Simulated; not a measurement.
`CN(C)N[Si](C)(C)C` + `[OH][Ti]([F])([F])[F]` → `C[Si](C)(C)[O][Ti]([F])([F])[F]` + `CN(C)N`  (ligand exchange at the Si–N bond)

Computed with an electronic-structure code on PBE0-D4/def2-TZVP structures; ΔE is electronic, products minus reactants. CCSD(T)/CBS adds triple-zeta CCSD(T) − MP2 to the extrapolated MP2 energy (def2 sets, frozen cores). This one scheme is used for every species. Functionals use def2-TZVPP. For Ti outer-core shells are correlated without core-valence functions, which leaves a few kJ/mol of doubt a bond. Scalar relativity is left out up to krypton. One conformer a species, not always the lowest.

`CN(C)N[Si](C)(C)C`:

```xyz
24

C     0.283    0.319   -2.507
N     0.864    0.493   -1.196
C     2.295    0.686   -1.259
N     0.540   -0.569   -0.344
Si   -0.596   -0.284    0.928
C     0.099    1.000    2.094
C    -2.240    0.336    0.277
C    -0.815   -1.935    1.781
H     0.514    1.184   -3.133
H    -0.800    0.231   -2.416
H     0.664   -0.585   -3.015
H     2.523    1.559   -1.875
H     2.679    0.852   -0.253
H     2.816   -0.188   -1.690
H     0.778   -1.489   -0.701
H    -0.616    1.258    2.880
H     1.016    0.643    2.570
H     0.338    1.914    1.544
H    -2.101    1.258   -0.296
H    -2.715   -0.401   -0.377
H    -2.933    0.556    1.094
H    -1.510   -1.845    2.620
H     0.135   -2.307    2.175
H    -1.219   -2.688    1.099
```

`[OH][Ti]([F])([F])[F]`:

```xyz
6

O    -0.652    0.693   -0.949
Ti    0.094   -0.204    0.371
F    -1.037   -0.309    1.701
F     0.532   -1.808   -0.175
F     1.557    0.605    0.886
H    -0.494    1.024   -1.834
```

`C[Si](C)(C)[O][Ti]([F])([F])[F]`:

```xyz
18

C    -0.924   -1.818   -0.399
Si    0.213   -0.456    0.160
C     1.892   -0.588   -0.632
C     0.330   -0.371    2.016
O    -0.460    0.989   -0.356
Ti   -1.165    2.494   -0.885
F    -1.290    2.495   -2.637
F    -2.765    2.667   -0.181
F    -0.147    3.828   -0.367
H    -1.921   -1.700    0.034
H    -0.538   -2.795   -0.093
H    -1.025   -1.823   -1.487
H     1.813   -0.584   -1.722
H     2.388   -1.517   -0.334
H     2.533    0.245   -0.335
H     0.768   -1.288    2.419
H     0.956    0.467    2.332
H    -0.658   -0.245    2.466
```

`CN(C)N`:

```xyz
12

C     0.210    1.337    0.206
N     0.085    0.087   -0.504
C     0.703   -1.004    0.213
N    -1.279   -0.150   -0.779
H     1.267    1.569    0.350
H    -0.274    1.312    1.200
H    -0.253    2.128   -0.382
H     0.223   -1.190    1.193
H     0.638   -1.920   -0.380
H     1.759   -0.786    0.387
H    -1.336   -0.819   -1.537
H    -1.743   -0.565    0.034
```

CCSD(T)/CBS gives -85.3 kJ/mol.

Q: Another level gave -83.6 kJ/mol. Which?
A. r2SCAN-D4/def2-TZVPP
B. ωB97M-V/def2-TZVPP
C. CCSD/def2-TZVPP
D. HF/def2-TZVPP

A: A. r2SCAN-D4 -83.6, CCSD/def2-TZVPP -87.9, ωB97M-V -79.5, HF/def2-TZVPP -100.3 kJ/mol.

Largest T1 diagnostic among the species: 0.023, so the coupled-cluster value is less sure than usual.

The D4 term adds +8.2 kJ/mol with B3LYP and +5.0 kJ/mol with PBE0; it sums over pairs of atoms, weighted by their polarisabilities, and B3LYP, whose exchange is more repulsive, gets the larger term. In def2-TZVPP, CCSD(T) changes the Hartree–Fock value by +13.4 kJ/mol (the triples alone add +1.0 kJ/mol) and MP2 changes it by +15.6 kJ/mol.

CCSD(T)/CBS has its own doubt, a few kJ/mol and more with outer-core shells, so smaller differences from it don't rank the levels.

B3LYP here is the variant with VWN-RPA as its local correlation; programs differ in this.

Wall times of runs on species here (6 to 24 atoms): PBE0-D4/def2-TZVPP single point (4 runs), 2.1 to 3.9 s each on 2 to 4 threads, plus one NVIDIA H100 GPU for 2 of the runs; r2SCAN-D4/def2-TZVPP single point (4 runs), 3.4 to 4.3 s each on 2 to 4 threads, plus one NVIDIA H100 GPU for 2 of the runs; B97M-V/def2-TZVPP single point (3 runs), 5.5 to 7 s each on 4 threads, plus one NVIDIA H100 GPU for 2 of the runs; PBE0-D4/def2-TZVP relaxation (4 runs), 16 to 54 s each on 2 to 4 threads, plus one NVIDIA H100 GPU for 3 of the runs; PBE0-D4/def2-TZVP vibrational analysis, 54 s on 4 threads; CCSD(T)/def2-TZVPP single point (4 runs), 9 s to 1.9 min each on 2 to 4 threads, plus one NVIDIA H100 GPU for 3 of the runs. They ran on AMD EPYC 7R13 or Arm Neoverse V2. The hosts and some GPUs were shared, so the times are rough. The program was a development build.
